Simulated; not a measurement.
Th IV, configuration [Rn] 5f1.

Method: scalar-relativistic Kohn-Sham, LDA (Slater exchange, Perdew-Wang correlation), spin-polarised, spherical densities, finite nucleus; open shells are filled with parallel spins first (spin-orbit coupling, left out, can overturn this in heavy ions); Fermi nuclear charge, rms radius 5.7848 fm; computed with a radial shooting solver on a logarithmic mesh with Libxc functionals.

Energy parts (eV):
| part | energy |
|---|---|
| total | -718893.10 |
| kinetic | 836761.91 |
| electron-nucleus | -1810745.22 |
| Hartree | 267054.28 |
| exchange-correlation | -11964.07 |

Orbitals (lengths in bohr, moments of r in powers of bohr; r(90%) holds 90 % of the orbital's charge):
orbital  occ.  eigenvalue (eV)   <1/r>  r(90%)      <r>
1s up       1        -109846.5   117.8  0.0261  0.01411
1s down     1        -109846.5   117.8  0.0261  0.01411
2s up       1        -20388.17   27.76  0.0925  0.05927
2s down     1        -20388.16   27.76  0.0925  0.05927
2p up       3        -17085.05   23.48  0.0897  0.05488
2p down     3        -17085.05   23.48  0.0897  0.05488
3s up       1        -5123.205   10.25   0.224   0.1529
3s down     1        -5123.137   10.25   0.224   0.1529
3p up       3        -4200.443   9.041   0.234   0.1566
3p down     3        -4200.373   9.041   0.234   0.1566
3d up       5        -3368.201   8.412   0.220   0.1422
3d down     5        -3368.145   8.412   0.220   0.1422
4s up       1        -1300.455   4.468   0.475   0.3321
4s down     1        -1300.402   4.468   0.475   0.3321
4p up       3        -998.5011   3.952   0.515   0.3567
4p down     3        -998.4530   3.952   0.515   0.3567
4d up       5        -684.2438   3.569   0.549   0.3709
4d down     5        -684.1919   3.569   0.549   0.3709
4f up       7        -347.5129   3.221   0.576   0.3703
4f down     7        -347.4388   3.221   0.576   0.3703
5s up       1        -300.8521   1.997   0.986   0.6976
5s down     1        -300.5975   1.998   0.985   0.6973
5p up       3        -208.5749   1.725    1.12   0.7858
5p down     3        -208.2370   1.726    1.12   0.7853
5d up       5        -109.2714   1.416    1.36   0.9327
5d down     5        -108.8306   1.417    1.36   0.9320
5f up       1         -23.1758  0.8413    2.53    1.571
5f down     0         -22.6863  0.8385    2.55    1.579
6s up       1         -65.6498  0.8523    2.18    1.540
6s down     1         -65.1223  0.8512    2.19    1.542
6p up       3         -43.2873  0.6900    2.67    1.867
6p down     3         -42.8429  0.6880    2.68    1.871

The highest occupied level is 5f up at -23.176 eV. For comparison, the ionisation energy in NIST's Atomic Spectra Database is 28.65 eV (measured). In exact Kohn-Sham theory the highest level is minus the ionisation energy, but local and semilocal functionals leave it too shallow, through self-interaction and a potential that decays too fast; potentials with the right tail come closer. Spin moment in Bohr magnetons: 1. The density falls to 0.001 e/bohr^3 at r = 3.67 bohr.

Time and hardware: the run behind this needed 0.41 s of wall time on one thread (processor not recorded).
